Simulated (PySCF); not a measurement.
AlI$_{3}$, singlet, geometry from GFN2-xTB (such geometries of metal compounds can be far from the true shape) (core potentials on I).

PySCF was given this input:
```python
from pyscf import gto, scf, dft

mol = gto.M(
    atom='''
Al   -0.00000000   -0.00000000   -0.00000000
I    -2.05711704   -1.44131268   -0.05276184
I     0.00659413    2.22306763   -1.17039456
I     2.05052292   -0.78175495    1.22315640
''',
    basis='def2-svp',
    ecp={'I': 'def2-svp'},
    verbose=4,
)

mf = dft.RKS(mol)
mf.xc = 'pbe'
mf.disp = 'd4'
mf = mf.density_fit(auxbasis='def2-universal-jkfit')
mf.kernel()
```

Task: What does this run give for the dipole moment, nuclear repulsion energy, Mulliken (on the basis functions themselves) charges in atom order, number of basis functions, HOMO energy?

Result: 
```yaml
dipole_moment: 0.00 D
nuclear_repulsion_energy: 433.3789 Eh
Mulliken (on the basis functions themselves) charges in atom order: Al1 0.47, I2 -0.16, I3 -0.16, I4 -0.16
number_of_basis_functions: 96
HOMO energy: -6.58 eV
```
